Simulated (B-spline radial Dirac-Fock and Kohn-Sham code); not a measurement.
# X-ray scattering factor of No⁸⁹⁺

System: No⁸⁹⁺, [Ne] 3s2 3p1.

The run's input, task.json:

```json
{"items": [{
  "Z": 102,
  "q": 89,
  "cfg": [[1, 0, 2], [2, 0, 2], [2, 1, 6], [3, 0, 2], [3, 1, 1]],
  "A": 259,
  "rrms": 5.8989,
  "do": ["scatter"],
  "s": [0.0, 0.05, 0.1, 0.15, 0.2, 0.25, 0.3, 0.35, 0.4, 0.45, 0.5, 0.6, 0.7, 0.8, 0.9, 1.0, 1.1, 1.2, 1.4, 1.6, 1.8, 2.0, 2.5, 3.0, 3.5, 4.0, 5.0, 6.0],
  "pz": [0, 0.1, 0.14, 0.21, 0.3, 0.43, 0.62, 0.9, 1.3, 1.9, 2.7, 3.9, 5.6, 8.1, 12.0, 17.0, 24.0, 35.0, 51.0, 73.0, 110.0],
  "hv_scatter": [1000, 2000, 5000, 8047.8, 10000, 30000, 100000, 500000]
}]}
```

Run with: `python xray_run.py task.json out`

Calculated with a radial atomic solver, using Dirac-Fock densities. f₀ is the Fourier transform of the spherical electron density, S the Waller-Hartree incoherent function, and s = sin θ/λ. The electron scattering factor follows from the Mott-Bethe formula f_e = 0.023934 Å⁻¹·(Z − f₀)/s².

```
s (Å⁻¹)      f₀      S  f_e (Å)
      0  13.000  0.000        –
   0.05  12.999  0.002  852.063
    0.1  12.995  0.007  213.025
   0.15  12.988  0.017   94.685
    0.2  12.979  0.030   53.265
   0.25  12.968  0.047   34.094
    0.3  12.954  0.067   23.680
   0.35  12.937  0.091   17.401
    0.4  12.918  0.118   13.326
   0.45  12.897  0.149   10.531
    0.5  12.873  0.183    8.533
    0.6  12.818  0.262    5.929
    0.7  12.753  0.353    4.359
    0.8  12.679  0.455    3.340
    0.9  12.597  0.569    2.642
      1  12.506  0.693    2.142
    1.1  12.408  0.825    1.772
    1.2  12.302  0.965    1.491
    1.4  12.069  1.266    1.098
    1.6  11.812  1.585    0.843
    1.8  11.535  1.915    0.668
      2  11.243  2.249    0.543
    2.5  10.470  3.065    0.351
      3   9.684  3.810    0.245
    3.5   8.929  4.467    0.182
      4   8.231  5.044    0.140
      5   7.045  6.041    0.091
      6   6.102  6.912    0.064
```

f₀ starts at the number of electrons, 13, and has fallen to half at s ≈ 5.58 Å⁻¹. The sum of ⟨r²⟩ over the electrons is 0.06978 bohr². For an ion f_e diverges as s goes to zero, because of the net charge.
